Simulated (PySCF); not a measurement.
Someone meant to run WB97X/3-21G (PySCF) on F3In (SMILES [F][In]([F])[F]), singlet, geometry from GFN2-xTB (such geometries of metal compounds can be far from the true shape) (all electrons, no relativity).

Here is a job for PySCF.
```python
from pyscf import gto, scf, dft

mol = gto.Mole()
mol.atom = '''
In    0.00000000    0.00000000    0.00000000
F    -1.67769182   -1.02031088    0.03026648
Ff     0.01519865    1.84496979   -0.67264826
F     1.66249317   -0.82465891    0.64238177
'''
mol.basis = '3-21g'
mol.charge = 0
mol.spin = 0
mol.verbose = 4
mol.build()

mf = dft.RKS(mol)
mf.xc = 'wb97x'
mf.kernel()
mf.analyze()
```

The log (banner, timings and long lists left out):

```
Traceback (most recent call last):
  File "input.py", line 14, in <module>
  File "site-packages/pyscf/gto/mole.py", line 2558, in build
  File "site-packages/pyscf/gto/mole.py", line 394, in format_atom
  File "site-packages/pyscf/gto/mole.py", line 394, in <listcomp>
  File "site-packages/pyscf/gto/mole.py", line 373, in str2atm
  File "site-packages/pyscf/data/elements.py", line 1218, in _atom_symbol
RuntimeError: Unsupported atom symbol FF
```

### Question
Why isn't this the intended calculation, and what should change?

### Answer
The element symbol of atom 3 was typed as Ff. The program stops before any SCF cycle: `RuntimeError: Unsupported atom symbol FF`. Mend: type F.
```diff
 mol.atom = '''
-In    0.00000000    0.00000000    0.00000000
-F    -1.67769182   -1.02031088    0.03026648
-Ff     0.01519865    1.84496979   -0.67264826
-F     1.66249317   -0.82465891    0.64238177
+    In    0.000000    0.000000    0.000000
+    F    -1.677692   -1.020311    0.030266
+    F     0.015199    1.844970   -0.672648
+    F     1.662493   -0.824659    0.642382
 '''
```
The mended run converges to -6015.19788 Eh.
